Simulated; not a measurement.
Rf2+, 102 electrons, occupied as [Rn] 5f13.5 7s2 7p0.5 (fractional occupations, a model configuration). Method: Dirac Kohn-Sham, LDA (Slater exchange, Perdew-Wang correlation), spin-unpolarised, spherical densities, point nucleus; open shells fill j = l - 1/2 first; computed with a radial shooting solver on a logarithmic mesh with Libxc functionals.

X-ray form factor f0, the Fourier transform of the density (f0(0) = 102):

sin(theta)/lambda (1/angstrom),f0 (electrons)
0.05,100.846
0.1,97.771
0.15,93.592
0.2,88.982
0.25,84.286
0.3,79.656
0.4,70.951
0.5,63.404
0.6,57.149
0.8,47.746
1,41.024
1.25,34.725
1.5,29.706
2,21.915

Run time: the run behind this took 0.3 s of wall time on one thread (processor not recorded).
